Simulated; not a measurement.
Born–Oppenheimer molecular dynamics of BFH$_{4}$O$_{2}$ (8 atoms, charge 0, multiplicity 1). It starts at the highest image of a converged band. Of that band: Neighbouring images differ by up to 1.8 eV, so the band resolves the path poorly. A vibrational analysis at the climbing image gives 2 clearly imaginary modes (1671i, 200i cm⁻¹): a point of higher order. A lower path may pass nearby, or the ends, which weren't checked, may share the extra mode.

Method: RKS BHLYP-D4/6-31G* in the program.

| Item | Value |
| --- | --- |
| ensemble | NVE (velocity Verlet) |
| time step | 0.5 fs |
| steps asked | 200 |
| starting velocities drawn for | 300 K |
| seed | 4305 |

First frame:

```xyz
8
Properties=species:S:1:pos:R:3
B -0.011 0.212 0.023
O 0.134 -0.033 1.562
H -0.730 -0.252 1.925
O 1.081 -0.184 -0.697
H 1.456 -0.999 -0.364
F -1.270 -0.094 -0.357
H 0.049 1.560 0.195
H 0.103 1.119 1.134
```

Q: How far do the bonds stretch over the last three quarters of this one trajectory? (Pairs bonded in most of those frames.)

A: 
```json
{"bond": "B1–O2", "mean (Å)": "1.370", "spread (Å)": "0.077", "shortest": "1.24", "longest": "1.51"}
{"bond": "B1–O4", "mean (Å)": "1.350", "spread (Å)": "0.042", "shortest": "1.27", "longest": "1.44"}
{"bond": "B1–F6", "mean (Å)": "1.342", "spread (Å)": "0.055", "shortest": "1.25", "longest": "1.46"}
{"bond": "O2–H3", "mean (Å)": "0.961", "spread (Å)": "0.017", "shortest": "0.93", "longest": "0.99"}
{"bond": "O4–H5", "mean (Å)": "0.969", "spread (Å)": "0.036", "shortest": "0.90", "longest": "1.03"}
{"bond": "H7–H8", "mean (Å)": "0.741", "spread (Å)": "0.031", "shortest": "0.70", "longest": "0.78"}
```

Mean temperature of the second half: 2814 K. The conserved energy stayed within 0.4 meV per atom of its start (net change 0.18 meV per atom), so the integration is sound. The kinetic energy rose, since the run started high on the potential surface and went downhill. It ends in pieces (BFH2O2 + H2), so much of that is their flight and rotation, not heat. A run of 0.1 ps of so small a system gives no equilibrium averages. The orbitals stay closed-shell, which can raise the energy where a bond breaks towards radicals; this wasn't checked here.

Time of the run: 5.7 min on 1 thread of Arm Neoverse V2, with other jobs on the host, peak memory 0.11 GiB.
